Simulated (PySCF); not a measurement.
One formula, C7H9FGe, several structures.

PySCF, CAM-B3LYP/def2-SVPD, density fitting, gas phase; each molecule at its own PBE0-D3(BJ)/def2-SVP geometry, one conformer. Singlet excitations by full TDDFT with frozen cores, triplets by Tamm–Dancoff TDDFT and ionisation energies by ΔSCF, from the lowest of the holes tried. 

Torsions of the conformers computed, which needn't be the lowest (atom-mapped SMILES):
- `[CH2:1]=[C:2]([F:3])[Ge@H:4]1[CH:5]=[CH:6][CH:7]=[C:8]1[CH3:9]`: C1–C2–Ge4–C5 129°
- `[F:1][CH2:2][c:3]1[cH:4][cH:5][c:6]([GeH3:7])[cH:8][cH:9]1`: F1–C2–C3–C4 -90°
- `[CH2:1]=[CH:2][CH2:3][Ge@H:4]1[CH:5]=[CH:6][CH:7]=[C:8]1[F:9]`: C1–C2–C3–Ge4 -100°, C2–C3–Ge4–C5 -40°
- `[CH2:1]=[C:2]([CH3:3])[C:4]1=[C:5]([F:6])[CH:7]=[CH:8][GeH2:9]1`: C1–C2–C4–C5 -179°
- `[CH2:1]=[CH:2][C:3]1=[CH:4][C:5]([F:6])=[CH:7][Ge@H:8]1[CH3:9]`: C1–C2–C3–C4 178°

Reference: `C=[C](F)[Ge@H]1[CH]=CC=[C]1C`, with HOMO energy -7.79 eV, LUMO energy -0.32 eV, lowest singlet excitation 4.36 eV, lowest triplet excitation 2.66 eV, mean polarisability 111.4 au, dipole moment 1.24 D and vertical ionisation energy 8.35 eV.

Changes against it:

```tsv
molecule	Δ electronic energy (kcal/mol)	Δ HOMO energy (eV)	Δ LUMO energy (eV)	Δ lowest singlet excitation (eV)	Δ lowest triplet excitation (eV)	Δ mean polarisability (au)	Δ dipole moment (D)	Δ vertical ionisation energy (eV)
C=C(C)[C]1=C(F)C=[CH][GeH2]1	-4.8	+0.36	-0.40	-0.33	-0.31	+3.4	-0.23	-0.36
C=C[C]1=CC(F)=[CH][Ge@H]1[CH3]	-10.1	+0.25	-0.48	-0.28	-0.34	+4.4	+0.72	-0.25
```

Rows whose labels were lost:

| row | Δ electronic energy (kcal/mol) | Δ HOMO energy (eV) | Δ LUMO energy (eV) | Δ lowest singlet excitation (eV) | Δ lowest triplet excitation (eV) | Δ mean polarisability (au) | Δ dipole moment (D) | Δ vertical ionisation energy (eV) |
| --- | --- | --- | --- | --- | --- | --- | --- | --- |
| P | +3.7 | -0.01 | +0.02 | +0.02 | -0.01 | -3.0 | +0.32 | +0.09 |
| Q | -36.7 | -0.94 | +0.37 | +0.95 | +1.31 | +2.8 | +0.47 | +0.93 |

Problem. Which row belongs to which of `FCc1cc[c]([GeH3])cc1` and `C=C[CH2][Ge@H]1[CH]=CC=[C]1F`?

Solution. P = `C=C[CH2][Ge@H]1[CH]=CC=[C]1F` and Q = `FCc1cc[c]([GeH3])cc1`. P and Q are told apart most clearly by the electronic energy (+3.7 against -36.7 kcal/mol).

Cost: 5 timed runs behind this (TDDFT CAM-B3LYP/def2-SVPD; inputs of 18 atoms) took 9.1 to 22 min of wall time each (median 13 min), on one thread of Arm Neoverse N1 or Intel Xeon at 2.5 GHz. The hosts were shared, so the times are rough.
